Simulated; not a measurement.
The input (input.yaml):

```yaml
crystal:
  periodic: [false, false, false]
  atoms:
    - { symbol: Si, position_ang: [-0.3698, -0.4197, 0.1948] }
    - { symbol: Cl, position_ang: [0.247, 1.789, -0.7752] }
    - { symbol: O, position_ang: [1.1058, -0.7418, -0.2278] }
    - { symbol: H, position_ang: [1.3342, 0.4116, -0.7143] }
    - { symbol: H, position_ang: [-1.5202, -0.7805, -0.598] }
    - { symbol: Cl, position_ang: [-0.7971, -0.2587, 2.1205] }
basis:
  gaussian: { orbitals: cc-pVDZ }
hamiltonian:
  xc: revpbe
relax:
  f_tol: 0.15
  max_steps: 25
  restrain:
    - { distance: [3, 1], at: 2.63, k: 30.0 }
    - { distance: [0, 1], at: 2.13, k: 30.0 }
    - { distance: [3, 2], at: 0.97, k: 30.0 }
```

Command:

```bash
$ dft run input.yaml --threads 2 --pin off --max-ram 3072MiB --backend cpu --events-out ev --progress --plain --runs-dir out
```

Hardware: 2 threads of Arm Neoverse V2 (shared host).

Question: Roughly how long does this run take, and how much memory?

Answer: 7.9 s, with a peak of 0.12 GiB, for 6 ionic steps.
